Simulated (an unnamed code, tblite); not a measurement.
Group IV nanocrystal family: gap (eV) at several levels, gas phase, relaxed structures; the unnamed code, xTB through tblite. Core potentials for Sn in the def2 sets, no spin–orbit coupling. A dash marks a value that wasn't run or was left out as unsound. The structures are stationary points that may keep the symmetry of their start.

| species | state | geometry | GFN1-xTB | GFN2-xTB | PBE-D4/def2-SVP | r2SCAN-D4/def2-SVP | PBE0-D4/def2-SVP |
| --- | --- | --- | --- | --- | --- | --- | --- |
| Si41H46 | singlet | PBE-D4/def2-SVP | 2.32 | 2.51 | 3.18 | 3.49 | 4.69 |
| Si21H28 | singlet | PBE-D4/def2-SVP | 2.43 | 2.76 | 3.82 | 4.17 | 5.41 |
| Sn11H18 | singlet | PBE-D4/def2-SVP | 2.09 | 1.45 | 3.47 | – | 5.08 |
| Sn29H36 | singlet | PBE-D4/def2-SVP | 1.09 | 0.67 | 2.63 | 2.99 | 4.11 |
| Ge22H28 | singlet | r2SCAN-D4/def2-SVP | 3.07 | 3.79 | 4.08 | – | 5.68 |
| Sn30H36 | singlet | PBE-D4/def2-SVP | 1.04 | 0.62 | 2.61 | 2.96 | 4.08 |
| C33H36 | singlet | PBE-D4/def2-SVP | 7.76 | 9.54 | 5.42 | 6.05 | 7.46 |
| Si27H34 | singlet | PBE-D4/def2-SVP | 2.38 | 2.67 | 3.60 | 3.92 | 5.17 |
| Ge6N4H16, rod, 4 of the caps NH2 | singlet | r2SCAN-D4/def2-SVP | 3.52 | 4.20 | 3.84 | 4.31 | 5.85 |
| Si31H36 | singlet | PBE-D4/def2-SVP | 2.51 | 2.71 | 3.78 | 4.10 | 5.35 |

Over the 8 species that have every level, the mean is 2.88 at GFN1-xTB, 3.21 at GFN2-xTB, 3.61 at PBE-D4/def2-SVP, 4.00 at r2SCAN-D4/def2-SVP, 5.27 at PBE0-D4/def2-SVP. Orbital gaps grow with the share of exact exchange and aren't one observable across functionals.

Hardware: 157 runs behind this (inputs of 26 to 87 atoms), on 1 to 11 threads of AMD EPYC 7R13 or Arm Neoverse V1, plus one NVIDIA H100 GPU for 70 of the runs. The unnamed code was a development build.
